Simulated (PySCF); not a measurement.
CH₄OSe₂. Atoms are numbered in the order given.

```xyz
8

Se     0.4960    -0.1874     0.8373
O      1.6715    -0.7199    -0.4244
C      1.2748    -1.8135    -1.2124
H      0.4075    -1.5629    -1.8508
H      2.1268    -2.0545    -1.8662
H      1.0234    -2.7018    -0.6056
Se    -1.1589     0.8714    -0.3795
H     -2.0411    -0.2987    -0.5729
```

Geometry optimised at PBE0-D3(BJ)/def2-SVP. This is a generated structure with no PubChem entry under its InChIKey; it may be hypothetical. One conformer was computed; it need not be the lowest.

Computed with PySCF with r2SCAN/def2-TZVP.

Atomic charges (e):

| atom | meta-Löwdin | Löwdin | Mulliken |
|---|---|---|---|
| Se1 | 0.29 | 0.18 | 0.13 |
| O2 | -0.50 | -0.09 | -0.32 |
| C3 | -0.13 | -0.42 | -0.13 |
| H4 | 0.10 | 0.10 | 0.10 |
| H5 | 0.13 | 0.11 | 0.12 |
| H6 | 0.10 | 0.10 | 0.10 |
| Se7 | -0.07 | 0.00 | -0.14 |
| H8 | 0.07 | 0.03 | 0.13 |

Computed Mayer and Wiberg (Löwdin basis) orders of the bonds:
| bond | Mayer | Wiberg |
|---|---|---|
| Se1–O2 | 0.95 | 1.47 |
| O2–C3 | 0.94 | 1.60 |
| C3–H4 | 0.96 | 0.94 |
| C3–H5 | 0.96 | 0.93 |
| C3–H6 | 0.97 | 0.94 |
| Se1–Se7 | 1.23 | 1.80 |
| Se7–H8 | 0.94 | 1.05 |
